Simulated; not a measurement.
C₂H₈InNO₂ (`C[O][In]([NH2])[O]C`). Charge 0, multiplicity 1. In: def2 effective core potential.

Cartesian coordinates in Å:
```
C -1.020 2.280 1.269
O -1.151 0.914 1.579
In -0.264 -0.476 0.500
N -0.478 -2.444 0.864
O 0.632 0.266 -1.107
C 1.271 -0.549 -2.052
H -0.137 2.719 1.751
H -1.903 2.809 1.646
H -0.944 2.479 0.193
H -0.662 -2.677 1.830
H 0.279 -3.024 0.530
H 0.606 -1.310 -2.484
H 2.149 -1.069 -1.642
H 1.623 0.081 -2.876
```

Q: What are the harmonic wavenumbers in cm⁻¹ at PBE0-D4/def2-TZVP (finite differences of forces, unscaled)? (An estimate is asked.)

A: The calculation gave: 37, 48, 64, 73, 81, 99, 154, 201, 241, 245, 464, 529, 548, 623, 808, 1111, 1124, 1174, 1174, 1190, 1195, 1477, 1478, 1489, 1493, 1494, 1498, 1555, 2972, 2993, 3020, 3050, 3062, 3069, 3557, 3658.

Q: Is this a minimum?

A: Yes, all 36 modes are real.

Q: Give the ideal-gas thermochemistry at 298.15 K and 1 bar (rigid rotor, harmonic oscillator; point group C1, symmetry number 1).

A: Zero-point energy 281.4 kJ/mol; H(298) − E = 312.4 kJ/mol; entropy 449.4 J/(mol·K), of which translation 174.5, rotation 119.2, vibration 155.7; G(298) − E = 178.4 kJ/mol. Modes under 100 cm⁻¹ are hindered rotations or soft bends, so the harmonic entropy is rough.

Q: And at 400, 500, 600, 800 and 1000 K?

A: 
```csv
T (K),H − E (kJ/mol),S (J/mol/K),G − E (kJ/mol)
400,328.1,494.5,130.3
500,345.6,533.5,78.8
600,364.9,568.7,23.7
800,408.1,630.7,-96.4
1000,456.1,684.2,-228.0
```

Wall-clock times of runs on this molecule (14 atoms): PBE0-D4/def2-TZVP relaxation, 93 s; PBE0-D4/def2-TZVP vibrational analysis, 3.8 min. They ran on 8 threads of Arm Neoverse V1. The hosts were shared, so the times are rough. The program was a development build.
